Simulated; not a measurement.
Values are calculated unless marked as measured or tabulated.
All-electron atom: the cadmium ion Cd9+ in [Ar] 3d10 4s1 4p6 4d4 (not the ground configuration).

Level of theory: non-relativistic Kohn-Sham, PBE, spin-polarised, spherical densities, point nucleus; open shells are filled with parallel spins first (spin-orbit coupling, left out, can overturn this in heavy ions); relativity is left out, which matters for an element this heavy (a radial shooting solver on a logarithmic mesh with Libxc functionals).

Energy parts (hartree):
part                        energy
total                  -5439.16128
kinetic                 5437.25044
electron-nucleus      -12698.10229
Hartree                 1966.46662
exchange-correlation    -144.77605

Orbitals (lengths in bohr, moments of r in powers of bohr; <r^-3> diverges for s and p1/2):
orbital,occ.,eigenvalue (hartree),<1/r>,<r^2>,<r^-3>,<r^4>
1s up,1,-949.1495,47.48,0.001345,-,4.577e-06
1s down,1,-949.1375,47.48,0.001345,-,4.577e-06
2s up,1,-143.5462,10.82,0.02215,-,0.0008342
2s down,1,-143.4868,10.82,0.02215,-,0.0008339
2p up,3,-134.2652,10.82,0.01672,3556,0.0005493
2p down,3,-134.2188,10.82,0.01672,3557,0.0005490
3s up,1,-31.84092,3.875,0.1567,-,0.03740
3s down,1,-31.80380,3.876,0.1565,-,0.03718
3p up,3,-28.07829,3.795,0.1518,636.6,0.03679
3p down,3,-28.03693,3.796,0.1515,636.5,0.03653
3d up,5,-21.13295,3.649,0.1318,100.3,0.03209
3d down,5,-21.07633,3.650,0.1314,100.3,0.03178
4s up,1,-9.58422,1.597,0.8321,-,0.9919
4s down,0,-9.33102,1.599,0.8343,-,1.003
4p up,3,-8.29798,1.513,0.9075,128.3,1.204
4p down,3,-8.04738,1.511,0.9133,128.4,1.228
4d up,4,-6.10577,1.333,1.109,16.70,1.893
4d down,0,-5.86703,1.325,1.130,16.54,1.986

The highest occupied level is 4d up at -166.15 eV. The configuration is held as typed, so some empty levels lie below it. Summed over all electrons, <r^2> = 13.42 bohr^2, which gives a Langevin (diamagnetic) susceptibility term of -10.6 x 10^-6 cm^3/mol. The electron density at the nucleus is 7.756e+04 e/bohr^3. The density falls to 0.001 e/bohr^3 at r = 2.28 bohr. The spin density at the nucleus is 145.7 e/bohr^3 (1s 0.5, 2s -1.0, 3s 0.0, 4s 146.2).

Run time: the calculation behind this needed 0.22 s of wall time on one thread (processor not recorded).
